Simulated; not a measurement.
Values are calculated unless marked as measured or tabulated.
All-electron atom: Ac13+ in [Xe] 4f14 5d8. Level of theory: Dirac Kohn-Sham, exchange-only PBE, spin-unpolarised, spherical densities, finite nucleus; open shells fill j = l - 1/2 first; Fermi nuclear charge, rms radius 5.6697 fm (a radial shooting solver on a logarithmic mesh with Libxc functionals).

Spin-orbit splittings of the eigenvalues, e(l+1/2) - e(l-1/2), with zeta = 2 splitting/(2l+1) and mean radii in bohr:

shell,occ.,splitting (eV),zeta (eV),<r> j=l-1/2,<r> j=l+1/2
2p,6,3250,2167,0.04832,0.05814
3p,6,742.3,494.8,0.1455,0.1632
3d,10,153.2,61.29,0.1410,0.1463
4p,6,190.5,127.0,0.3362,0.3719
4d,10,35.40,14.16,0.3703,0.3811
4f,14,8.956,2.559,0.3743,0.3797
5p,6,44.94,29.96,0.7344,0.8060
5d,8,7.108,2.843,0.8908,0.9130
6p,0,13.28,8.856,1.445,1.551

Time and hardware: the run behind this took 0.15 s of wall time on one thread (processor not recorded).
